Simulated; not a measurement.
Coulomb parameter of the 5f shell of neutral protactinium in the model configuration [Rn] 5f2 6d1 7s2, as a second difference U = [E(n + 0.25) + E(n - 0.25) - 2 E(n)] / (0.25)^2 with all orbitals relaxed. "Bare": the charge of the atom changes with n. "Screened": the 6d shell takes up the change at fixed total charge, which measures U(5f,5f) + U(6d,6d) - 2 U(5f,6d). Method: scalar-relativistic Kohn-Sham, SCAN, spin-unpolarised, spherical densities, finite nucleus; meta-GGA in the generalised Kohn-Sham scheme; Fermi nuclear charge, rms radius 5.6995 fm; computed with a radial shooting solver on a logarithmic mesh with Libxc functionals.

\begin{tabular}{lrr}
case & configuration & E - E(n) (eV) \\ \hline
start & [Rn] 5f2 6d1 7s2 & 0.000 \\
bare +0.25 & [Rn] 5f2.25 6d1 7s2 & -0.269 \\
bare -0.25 & [Rn] 5f1.75 6d1 7s2 & 0.821 \\
screened +0.25 & [Rn] 5f2.25 6d0.75 7s2 & 0.103 \\
screened -0.25 & [Rn] 5f1.75 6d1.25 7s2 & 0.009 \\
\end{tabular}

U(bare) = 8.829 eV, U(screened by 6d) = 1.792 eV, against the Slater integral F0(5f,5f) = 15.651 eV with frozen orbitals. The step up makes a negative ion, whose loosely bound charge lowers the bare value.

Cost: 5 timed runs behind this took 0.16 to 0.25 s of wall time each (median 0.17 s), on one thread (processor not recorded).
